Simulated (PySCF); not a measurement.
**How methods differ on the ionisation energy of Fm²⁺**

Fm²⁺ [Rn] 5f12 (high-spin determinant) → Fm³⁺ [Rn] 5f11 (high-spin determinant), as a difference of total energies. All numbers are calculated (PySCF 2.14, scalar relativity by spin-free X2C-1e, in cc-pVDZ-X2C (9s8p6d4f1g, 100 functions)). Correlated levels: valence: [Xe] 4f14 5d10 frozen. The calculations carry no spin-orbit coupling.

| method | ionisation energy (eV) |
| --- | --- |
| UHF | 21.531 |
| MP2 (valence) | 24.938 |
| SCS-MP2 (valence) | 24.581 |
| CCSD (valence) | 23.913 |
| CCSD(T) (valence) | 24.024 |

Task: How much does correlation contribute at CCSD(T) (valence)?

Result: 24.024 − (21.531) = 2.493 eV, measured against UHF.

A first-order spin-orbit estimate (lowest level to lowest level, LS coupling) adds -0.389 eV.

Errors of the correlated levels include the incompleteness of this basis and the frozen core.

One determinant can mix LS terms or lose the atom's symmetry, so its energy needn't be that of a pure term.

For comparison: 23.2 ± 0.4 eV (semi-empirical (NIST evaluation); NIST Atomic Spectra Database, ionization energies).
